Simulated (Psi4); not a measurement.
C₅H₅Tl, charge +1, doublet, at the geometry of the source list (a state made from the parent by changing its charge; the spin is typed, not shown lowest) (core potentials on Tl). Base run: BLYP/def2-SVP (Psi4 1.11).

Here is a job for Psi4.
```
memory 2 GB

molecule {
1 2
  Tl    1.53740000    0.15470000   -1.58260000
  C     0.38200000   -1.04520000    0.47540000
  C    -0.63260000   -0.90450000   -0.49570000
  C    -0.91450000    0.47210000   -0.63620000
  C    -0.07470000    1.18170000    0.24900000
  C     0.72630000    0.24360000    0.93660000
  H     0.71050000   -1.97410000    0.90830000
  H    -1.20550000   -1.70820000   -0.92630000
  H    -1.73780000    0.88990000   -1.18940000
  H    -0.15210000    2.22960000    0.48190000
  H     1.36110000    0.46030000    1.77900000
}

set basis def2-svp
set reference uks

energy('blyp')
print_variables()
```

Each row names what was changed in the base input (with any setting that the change needs).

| change | ΔE vs base (kcal/mol) | <S^2> | SCF cycles | outcome |
|---|---|---|---|---|
| base | 0.000 | 0.758 | 24 | converged |
| charge = 2; multiplicity = 1 | - | - | - | not converged |
| charge = 1; multiplicity = 6 | - | - | - | not converged |
| charge = 3; multiplicity = 2 | 800.1 | 1.411 | 35 | converged |
| charge = 2; multiplicity = 3 | 319.0 | 2.003 | 13 | converged |
| charge = 0; multiplicity = 1 | -184.3 | 0.000 | 10 | converged |
| charge = 1; multiplicity = 4 | - | - | - | not converged |

Open shells are given as the SCF converged; they aren't shown to be the lowest states, and a large step between rows can be another state.

All states are at the same geometry, so the differences are vertical. Another spin state of an ion may lie lower. Anions depend strongly on diffuse functions, and one that lies above the neutral species isn't bound at this level. A row whose <S^2> is well above S(S+1) is a mixture of spin states.
